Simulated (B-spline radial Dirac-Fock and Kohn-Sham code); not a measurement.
Two-hole binding energies of Lr⁶¹⁺

System: Lr⁶¹⁺, configuration 1s2 2s2 2p6 3s2 3p6 3d10 4s2 4p6 4d6.

Method: Dirac-Fock (average of configuration) total-energy differences with a finite nucleus, the Breit interaction including its frequency dependence, and self-energy and vacuum-polarisation corrections. Computed with a radial atomic solver. U is the two-hole binding energy less the two single-hole energies, the effective repulsion of the holes after relaxation. Each two-hole energy is an average over J within one jj subconfiguration.

```tsv
holes	E(a) (eV)	E(b) (eV)	E(ab) (eV)	U (eV)
1s⁻¹ 2p1/2⁻¹	156519.2	32656.4	190064.5	889.0
1s⁻¹ 2p3/2⁻¹	156519.2	25905.7	183022.8	597.9
1s⁻¹ 3p3/2⁻¹	156519.2	9280.4	166046.6	247.0
1s⁻¹ 3d5/2⁻¹	156519.2	8313.9	165062.0	228.9
2p1/2⁻²	32656.4	32656.4	65935.8	623.1
2s⁻¹ 2p3/2⁻¹	33641.6	25905.7	59951.1	403.9
2p3/2⁻²	25905.7	25905.7	52248.9	437.4
2s⁻¹ 3d3/2⁻¹	33641.6	8623.0	42501.7	237.1
2p1/2⁻¹ 3d3/2⁻¹	32656.4	8623.0	41516.8	237.5
2p3/2⁻¹ 3p1/2⁻¹	25905.7	10936.1	37085.7	243.8
2p3/2⁻¹ 3d3/2⁻¹	25905.7	8623.0	34766.4	237.8
3p1/2⁻¹ 3p3/2⁻¹	10936.1	9280.4	?	?
3p3/2⁻²	9280.4	9280.4	18723.3	162.4
3d3/2⁻¹ 3d5/2⁻¹	8623.0	8313.9	17123.1	186.3
```

Problem. Give the missing two-hole energy and U.

Solution. E(ab) = 20387.3 eV and U = 170.7 eV.
